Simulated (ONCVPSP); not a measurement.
# Which change was made? (Am, ONCV)

| Quantity | Value |
| --- | --- |
| Element | americium |
| Generator | ONCVPSP 4.0.1 |
| Type | optimised norm-conserving Vanderbilt (ONCV) |
| Functional | LDA (Perdew-Zunger) |
| Relativity | fully relativistic |
| Frozen core | [Xe] 4f14 5d10 5f7 |
| Valence charge | 10 |
| Reference configuration | 6s2 6p6 7s2 |
| Partial waves | 6s+7s: rc 2.40 bohr, ncon 4, nbas 7, qcut 6.4 1/bohr, 2 projectors; 6p: rc 2.90 bohr, ncon 3, nbas 7, qcut 5.2 1/bohr, 1 projector; d scattering state at 0.27 Ha: rc 2.40 bohr, ncon 3, nbas 7, qcut 4.1 1/bohr, 2 projectors, debl 3.2 Ha |
| Local potential | polynomial inside 1.95 bohr (lpopt 2, dvloc0 1 Ha) |
| Core correction | none |

Open shells are filled in proportion to 2j + 1.

In the d channel the program set the typed energies aside and used 0.050, 3.250 Ha (j = l + 1/2; the other j can differ).

Cutoffs, loose and tight: the cutoffs (Ha) at which the residual kinetic energy of the hardest occupied pseudo-wave falls to 1 and 0.1 mHa per electron. They do not see the model core or the augmentation charge, which bear on the density cutoff. Test errors are all-electron minus pseudo excitation energies from the reference, over the configurations 6s2 6p6 7s1; 6s2 6p6 7s0; 6s2 6p6 7s1.5; 6s2 6p6 6d1 7s0; variants that change the core or the reference have their own tests.

The base gives: outcome: generated, projector energies reset by the program; cutoff, loose: 12 Ha; cutoff, tight: 14 Ha; bound ghosts: none; GHOST(+) flags above zero: none; largest test error (meV): +40.

(1) After one change the result is: outcome: generated, projector energies reset by the program; cutoff, loose: 40 Ha; cutoff, tight: 100 Ha; bound ghosts: none; GHOST(+) flags above zero: s, p3/2, d5/2, p1/2, d3/2; largest test error (meV): +9.6 over the solved tests; 1 of 4 tests not solved or not reliable. Which change was it?
A. functional PBE
B. core [Xe] 4f14 5d10, valence charge 17; reference 5f7 6s2 6p6 7s2; waves now 6s+7s: rc 2.45 bohr, ncon 4, nbas 8, qcut 6.2 1/bohr, 3 projectors, debl 3.8 Ha; 6p: rc 2.80 bohr, ncon 5, nbas 8, qcut 5.2 1/bohr, 3 projectors, debl 3.7 Ha; d scattering state at 0.14 Ha: rc 2.50 bohr, ncon 5, nbas 9, qcut 3.4 1/bohr, 3 projectors, debl 4 Ha; 5f: rc 1.65 bohr, ncon 5, nbas 9, qcut 9.2 1/bohr, 2 projectors, debl 2.6 Ha; local potential polynomial inside 1.40 bohr (lpopt 5, dvloc0 0 Ha)
C. scalar-relativistic

Answers

(1) B. The others give: scalar-relativistic → outcome: generated, projector energies reset by the program; cutoff, loose: 12 Ha; cutoff, tight: 14 Ha; bound ghosts: none; GHOST(+) flags above zero: none; largest test error (meV): -41 | functional PBE → outcome: generated, projector energies reset by the program; cutoff, loose: 12 Ha; cutoff, tight: 14 Ha; bound ghosts: none; GHOST(+) flags above zero: none; largest test error (meV): -61.

Timing: 4 timed runs behind this took 8.5 to 20 s of wall time each, on one thread (processor not recorded).
